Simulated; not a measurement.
One change: `NC(N)(O)O` becomes `NC(N)(O)[SiH3]`.

PBE0-D4/def2-TZVP geometries, multiplicity 1. Each molecule was computed in one conformer, which needn't be the lowest.

| property | `NC(N)(O)O` |
| --- | --- |
| HOMO–LUMO gap (B3LYP/def2-TZVPP) / eV | 7.56 |
| LUMO energy (PBE0/def2-TZVPP) / eV | 0.74 |
| LUMO energy (ωB97M-V/def2-TZVPP) / eV | 2.12 |
| size of the dipole moment (ωB97M-V/def2-TZVPP) / D | 2.23 |
| size of the dipole moment (PBE/def2-TZVPP) / D | 2.12 |
| HOMO–LUMO gap (PBE/def2-TZVPP) / eV | 5.72 |

Task: What does the change do to each property? (Estimate.)

Result: Computed: 
```
                                          property  `NC(N)(O)[SiH3]`  shift
             HOMO–LUMO gap (B3LYP/def2-TZVPP) / eV              6.57  -0.99
                LUMO energy (PBE0/def2-TZVPP) / eV              0.26  -0.48
             LUMO energy (ωB97M-V/def2-TZVPP) / eV              1.79  -0.33
size of the dipole moment (ωB97M-V/def2-TZVPP) / D              1.34  -0.89
    size of the dipole moment (PBE/def2-TZVPP) / D              1.05  -1.07
               HOMO–LUMO gap (PBE/def2-TZVPP) / eV              4.91  -0.81
```

With PBE0 the HOMO rises by 0.66 eV and the LUMO falls by 0.48 eV, so the gap narrows by about 1.14 eV. PBE moves the HOMO by 0.35 eV and ωB97M-V by 0.83 eV. Dipoles are sizes alone; their direction can turn.

B3LYP here is the variant with VWN-RPA as its local correlation; programs differ in this.

Positive LUMOs are unbound, so they and the gaps depend on the basis.

Wall times of runs on species here (11 to 13 atoms): PBE0-D4/def2-TZVPP single point (2 runs), 2 to 3.5 s each; B97M-V/def2-TZVPP single point, 6.5 s; wB97M-V/def2-TZVPP single point (2 runs), 8.5 to 13 s each; PBE0-D4/def2-TZVP relaxation (2 runs), 15 to 32 s each; PBE0-D4/def2-TZVP vibrational analysis, 99 s. They ran on 4 threads of Arm Neoverse V1 or Arm Neoverse V2. The hosts were shared with other jobs. The program was a development build.
